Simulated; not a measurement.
Molecular dynamics of H8OSSi3

The input (input.yaml):

```yaml
crystal:
  periodic: [false, false, false]
  atoms:
    - { symbol: O, position_ang: [-2.197934, 0.210828, 2.121488] }
    - { symbol: Si, position_ang: [-0.82438, -0.568736, 1.386661] }
    - { symbol: Si, position_ang: [0.214816, 0.614442, -0.276825] }
    - { symbol: Si, position_ang: [1.936784, -0.541578, -1.179115] }
    - { symbol: S, position_ang: [-1.103081, 1.217194, -1.868013] }
    - { symbol: H, position_ang: [-2.888098, 0.214532, 1.348674] }
    - { symbol: H, position_ang: [0.097964, -0.771192, 2.498532] }
    - { symbol: H, position_ang: [-1.195359, -1.892933, 0.87395] }
    - { symbol: H, position_ang: [0.763861, 1.828967, 0.329446] }
    - { symbol: H, position_ang: [2.638782, 0.241622, -2.186017] }
    - { symbol: H, position_ang: [2.89834, -0.906203, -0.148498] }
    - { symbol: H, position_ang: [1.480864, -1.771402, -1.809834] }
    - { symbol: H, position_ang: [-1.80226, 2.089658, -1.075749] }
basis:
  gaussian: { orbitals: STO-3G }
hamiltonian:
  xc: pbe
md:
  timestep: 0.5
  n_steps: 266
  ensemble: nvt_langevin
  temperature: 700.0
  initial_velocities: maxwell_boltzmann
  seed: 176888
  friction: 0.01
  masses: [{ species: H, mass: 10.0 }]
scf:
  lower_state_search: "off"
```

Run as:

```bash
$ dft run input.yaml --threads 1 --pin off --max-ram 2048MiB --backend cpu --events-out ev --progress --plain --runs-dir out
```

It starts from a relaxed structure.

Output, in part (one step line in 9, the closing report, with atoms numbered from 0):

```
md step     0: t =     0.00 fs  T =   646.2 K  F+E_penalty+E_count = -36203.35332366 eV  E_kin = 1.085784 eV  (14 SCF iters)
md step     9: t =     4.50 fs  T =   540.2 K  F+E_penalty+E_count = -36203.15017786 eV  E_kin = 0.907668 eV  (12 SCF iters)
md step    18: t =     9.00 fs  T =   463.3 K  F+E_penalty+E_count = -36202.92285777 eV  E_kin = 0.778558 eV  (12 SCF iters)
md step    27: t =    13.50 fs  T =   452.8 K  F+E_penalty+E_count = -36202.83114398 eV  E_kin = 0.760906 eV  (13 SCF iters)
md step    36: t =    18.00 fs  T =   470.1 K  F+E_penalty+E_count = -36202.72241747 eV  E_kin = 0.789904 eV  (13 SCF iters)
md step    45: t =    22.50 fs  T =   518.7 K  F+E_penalty+E_count = -36202.78288024 eV  E_kin = 0.871654 eV  (12 SCF iters)
md step    54: t =    27.00 fs  T =   510.4 K  F+E_penalty+E_count = -36202.75938115 eV  E_kin = 0.857654 eV  (12 SCF iters)
md step    63: t =    31.50 fs  T =   542.5 K  F+E_penalty+E_count = -36202.79735363 eV  E_kin = 0.911668 eV  (13 SCF iters)
md step    72: t =    36.00 fs  T =   518.7 K  F+E_penalty+E_count = -36202.72592214 eV  E_kin = 0.871556 eV  (13 SCF iters)
md step    81: t =    40.50 fs  T =   410.0 K  F+E_penalty+E_count = -36202.52366173 eV  E_kin = 0.688981 eV  (13 SCF iters)
md step    90: t =    45.00 fs  T =   550.5 K  F+E_penalty+E_count = -36202.71656263 eV  E_kin = 0.925036 eV  (13 SCF iters)
md step    99: t =    49.50 fs  T =   663.4 K  F+E_penalty+E_count = -36202.83982383 eV  E_kin = 1.114806 eV  (18 SCF iters)
md step   108: t =    54.00 fs  T =   581.8 K  F+E_penalty+E_count = -36202.72275061 eV  E_kin = 0.977570 eV  (13 SCF iters)
md step   117: t =    58.50 fs  T =   757.1 K  F+E_penalty+E_count = -36202.89719117 eV  E_kin = 1.272227 eV  (19 SCF iters)
md step   126: t =    63.00 fs  T =   496.9 K  F+E_penalty+E_count = -36202.69621163 eV  E_kin = 0.835006 eV  (12 SCF iters)
md step   135: t =    67.50 fs  T =   492.1 K  F+E_penalty+E_count = -36202.63101256 eV  E_kin = 0.826845 eV  (13 SCF iters)
md step   144: t =    72.00 fs  T =   481.2 K  F+E_penalty+E_count = -36202.68136008 eV  E_kin = 0.808682 eV  (18 SCF iters)
md step   153: t =    76.50 fs  T =   361.7 K  F+E_penalty+E_count = -36202.51480389 eV  E_kin = 0.607742 eV  (12 SCF iters)
md step   162: t =    81.00 fs  T =   617.4 K  F+E_penalty+E_count = -36202.93417292 eV  E_kin = 1.037509 eV  (18 SCF iters)
md step   171: t =    85.50 fs  T =   458.4 K  F+E_penalty+E_count = -36202.63358471 eV  E_kin = 0.770370 eV  (13 SCF iters)
md step   180: t =    90.00 fs  T =   337.7 K  F+E_penalty+E_count = -36202.47635925 eV  E_kin = 0.567396 eV  (12 SCF iters)
md step   189: t =    94.50 fs  T =   638.5 K  F+E_penalty+E_count = -36202.84924402 eV  E_kin = 1.073000 eV  (19 SCF iters)
md step   198: t =    99.00 fs  T =   464.9 K  F+E_penalty+E_count = -36202.75903143 eV  E_kin = 0.781144 eV  (12 SCF iters)
md step   207: t =   103.50 fs  T =   390.3 K  F+E_penalty+E_count = -36202.82387707 eV  E_kin = 0.655860 eV  (13 SCF iters)
md step   216: t =   108.00 fs  T =   402.6 K  F+E_penalty+E_count = -36202.94889801 eV  E_kin = 0.676483 eV  (13 SCF iters)
md step   225: t =   112.50 fs  T =   348.2 K  F+E_penalty+E_count = -36202.88725956 eV  E_kin = 0.585112 eV  (12 SCF iters)
md step   234: t =   117.00 fs  T =   353.5 K  F+E_penalty+E_count = -36202.89318845 eV  E_kin = 0.594097 eV  (12 SCF iters)
md step   243: t =   121.50 fs  T =   274.0 K  F+E_penalty+E_count = -36202.67635837 eV  E_kin = 0.460453 eV  (12 SCF iters)
md step   252: t =   126.00 fs  T =   252.6 K  F+E_penalty+E_count = -36202.64813300 eV  E_kin = 0.424405 eV  (13 SCF iters)
md step   261: t =   130.50 fs  T =   399.8 K  F+E_penalty+E_count = -36202.77439192 eV  E_kin = 0.671765 eV  (13 SCF iters)
md step   266: t =   133.00 fs  T =   368.4 K  F+E_penalty+E_count = -36202.75332344 eV  E_kin = 0.619006 eV  (13 SCF iters)
Total energy: -36202.75334869 eV, -1330.4266464568 hartree
Atom 0 at    -2.299722    -0.615064     2.179215 Å, force    -1.034212     0.378566    -2.000283 eV/Å
Atom 1 at    -0.794088    -1.012452     1.353978 Å, force    -0.307702    -0.710972     0.484099 eV/Å
Atom 2 at     0.171234     0.465682    -0.081964 Å, force     1.760049    -0.107404    -0.675040 eV/Å
Atom 3 at     2.120864    -0.437696    -1.008696 Å, force    -1.722062    -1.024200     2.801581 eV/Å
Atom 4 at    -1.331485     1.143075    -1.428129 Å, force    -0.320164     0.026977    -0.239748 eV/Å
Atom 5 at    -2.996921    -0.487988     1.344386 Å, force     1.372100    -0.267612     1.600379 eV/Å
Atom 6 at     0.106508    -1.215034     2.449050 Å, force     0.414638     0.090418     0.610967 eV/Å
Atom 7 at    -0.890351    -2.393002     0.803758 Å, force    -0.062434     0.639426    -0.282986 eV/Å
Atom 8 at     0.821356     1.674387     0.463285 Å, force    -0.532118    -0.209529     0.545728 eV/Å
Atom 9 at     2.867053     0.471689    -1.746761 Å, force     1.150436     1.261156    -0.776776 eV/Å
Atom 10 at     2.857284    -1.072357     0.136182 Å, force    -0.183710     0.794741    -0.775547 eV/Å
Atom 11 at     1.847840    -1.545324    -1.826848 Å, force    -0.315291    -1.001863    -1.028205 eV/Å
Atom 12 at    -2.270172     0.864331    -0.466536 Å, force    -0.219530     0.130296    -0.264170 eV/Å
Dipole moment:    -0.060764    -0.012305    -0.072102 e Å
```

The run went to its last step. The mean temperature of the second half is 40 % below the set value. A run of 0.13 ps of so small a system gives no equilibrium averages. Limits of this set-up: minimal basis.

The same pairs are bonded in the first frame and the last. Pairs count as bonded within 1.25 times the sum of covalent radii (0.12 Å more for H–H).

Last frame:

```xyz
13
Properties=species:S:1:pos:R:3
O -2.300 -0.615 2.179
Si -0.794 -1.012 1.354
Si 0.171 0.466 -0.082
Si 2.121 -0.438 -1.009
S -1.331 1.143 -1.428
H -2.997 -0.488 1.344
H 0.106 -1.215 2.449
H -0.890 -2.393 0.804
H 0.821 1.674 0.463
H 2.867 0.472 -1.747
H 2.857 -1.072 0.136
H 1.848 -1.545 -1.827
H -2.270 0.864 -0.467
```

Run time: 10 min on 1 thread of Arm Neoverse V1 (shared host), peak memory 0.088 GiB.
